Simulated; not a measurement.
Reactions of `[CH3][Al]([I])[CH2]O`.

Gas-phase electronic energies from the program, PBE0-D4/def2-TZVP geometries. CBS: MP2 limit from def2 TZ/QZ plus the TZ coupled-cluster correction, frozen cores. This one scheme is used for every species, atoms too. Functionals use def2-TZVPP. No spin–orbit coupling; open shells (•) take unrestricted orbitals. Spin–orbit coupling would lower the free atoms: a little for Al, C, O; strongly for I. Elements past krypton have def2 core potentials. For I outer-core shells are correlated without core-valence functions, so the limit isn't a true one: a few kJ/mol of doubt a bond, and 10 to 20 or more in all where bonds break to atoms. One conformer a species, not always the lowest.

```json
{"reaction": "`[CH3][Al]([I])[CH2]O` + H₂ → `[CH3][AlH][I]` + CH₃OH", "PBE0-D4 (kJ/mol)": "-39", "r2SCAN-D4 (kJ/mol)": "-34"}
{"reaction": "`[CH3][Al]([I])[CH2]O` → Al• + 2 C• + 6 H• + I• + O•", "PBE0-D4 (kJ/mol)": "3845", "r2SCAN-D4 (kJ/mol)": "3858"}
{"reaction": "`[CH3][Al]([I])[CH2]O` + H–F → `[CH3][Al]([F])[I]` + CH₃OH", "PBE0-D4 (kJ/mol)": "-199", "r2SCAN-D4 (kJ/mol)": "-210"}
{"reaction": "`[CH3][Al]([I])[CH2]O` + H–F → `[CH3][Al]([F])[CH2]O` + HI", "PBE0-D4 (kJ/mol)": "-18", "r2SCAN-D4 (kJ/mol)": "-30"}
{"reaction": "`[CH3][Al]([I])[CH2]O` + CH₄ → `[CH3][Al]([CH3])[CH2]O` + HI", "PBE0-D4 (kJ/mol)": "176", "r2SCAN-D4 (kJ/mol)": "176"}
{"reaction": "`[CH3][Al]([I])[CH2]O` + HI → `[CH3][Al]([I])[I]` + CH₃OH", "PBE0-D4 (kJ/mol)": "-179", "r2SCAN-D4 (kJ/mol)": "-178"}
{"reaction": "`[CH3][Al]([I])[CH2]O` + H–F → `OCF` + `[CH3][AlH][I]`", "PBE0-D4 (kJ/mol)": "18", "r2SCAN-D4 (kJ/mol)": "14"}
{"reaction": "`[CH3][Al]([I])[CH2]O` + HCl → `[CH3][Al]([Cl])[I]` + CH₃OH", "PBE0-D4 (kJ/mol)": "-184", "r2SCAN-D4 (kJ/mol)": "-189"}
{"reaction": "`[CH3][Al]([I])[CH2]O` + `PS` → `OCSP` + `[CH3][AlH][I]`", "PBE0-D4 (kJ/mol)": "11", "r2SCAN-D4 (kJ/mol)": "11"}
{"reaction": "`[CH3][Al]([I])[CH2]O` + SiH₄ → `[CH3][Al]([SiH3])[CH2]O` + HI", "PBE0-D4 (kJ/mol)": "149", "r2SCAN-D4 (kJ/mol)": "157"}
```

Task: Give the CCSD(T)/CBS values in the same order. (Best estimate.)

Result: Computed: -39, 3857, -207, -22, 177, -183, 27, -188, 13, 160 kJ/mol.

Largest T1 diagnostic: 0.018, for Al•.

Wall times of runs on species here (2 to 14 atoms): PBE0-D4/def2-TZVPP single point (18 runs), 0.05 to 7 s each; r2SCAN-D4/def2-TZVPP single point (18 runs), 0.2 to 10 s each; PBE0-D4/def2-TZVP relaxation (18 runs), 0.15 s to 2.2 min each; CCSD(T)/def2-TZVPP single point (18 runs), 0.1 s to 13 min each; PBE0-D4/def2-TZVP vibrational analysis (15 runs), 0.15 s to 4.5 min each. They ran on 2 to 4 threads of various Arm Neoverse and Intel Xeon processors (where recorded). Some hosts were shared, so the times are rough. The program was a development build.
